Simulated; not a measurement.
# Reading a saddle point

A first-order saddle point of C₂H₉ClSi, closed shell, PBE0-D4/def2-TZVP, with one imaginary mode of 1331i cm⁻¹:

Si1  (-0.611, 0.890, 0.763)
C2  (0.521, -0.743, 0.000)
C3  (0.248, -0.632, -1.494)
H4  (-1.822, 0.110, 0.436)
H5  (0.092, 1.823, -0.136)
Cl6  (-1.554, 2.302, 2.051)
H7  (0.550, -0.030, 1.354)
H8  (0.334, 0.545, 2.126)
H9  (0.111, -1.680, 0.394)
H10  (1.610, -0.775, 0.162)
H11  (-0.826, -0.565, -1.696)
H12  (0.720, 0.257, -1.920)
H13  (0.627, -1.502, -2.039)
(Å)

Program: an electronic-structure code. Basis: def2-TZVPP and def2-QZVPP. Cores are frozen in the correlated methods. Extrapolation: Hartree–Fock as exp(−7.88 √X), correlation as X^−2.97.

(1) Which contacts change along the imaginary mode, and what lies on either side? (A judgement: the text doesn't fix the answer.)

(2) Which side is lower, and how far does the saddle lie above each? (An estimate is asked for; the value comes from the calculation.)

The T1 diagnostic stays at or below 0.010.

## Answers

(1) By the calculation: The step is C₂H₇ClSi (CC[SiH2]Cl) + H₂ → SiH₃Cl ([SiH3][Cl]) + C₂H₆ (CC), with the molecules in contact on both sides. Shortening one way: Si1–H8, C2–H7; lengthening the same way: Si1–C2, H7–H8.
```tsv
pair	one side (Å)	saddle (Å)	other side (Å)
Si1–H8	4.02	1.69	1.48
C2–H7	3.89	1.53	1.09
Si1–C2	1.86	2.13	3.64
H7–H8	0.75	0.99	3.04
```

(2) Computed: The side with Si1–H8, C2–H7 short is lower by 23.6 kJ/mol; the saddle lies 313.6 kJ/mol above it and 290.0 kJ/mol above the other (CCSD(T) at an estimated basis limit (MP2 extrapolated from triple and quadruple zeta, plus CCSD(T) − MP2 in triple zeta); electronic energies).

Labels in which every atom is bracketed show which atoms are joined, not bond orders.

For scale, one of the runs: CCSD(T)/def2-TZVPP, 272 basis functions, launched by `dft run in.yaml --threads 8 --pin off --events-out ev --progress --plain --max-ram 19148MiB`. Hardware: 8 CPU threads of an Intel Xeon 6975P-C, shared host. Wall time 28 s; peak host memory 7.5 GiB.
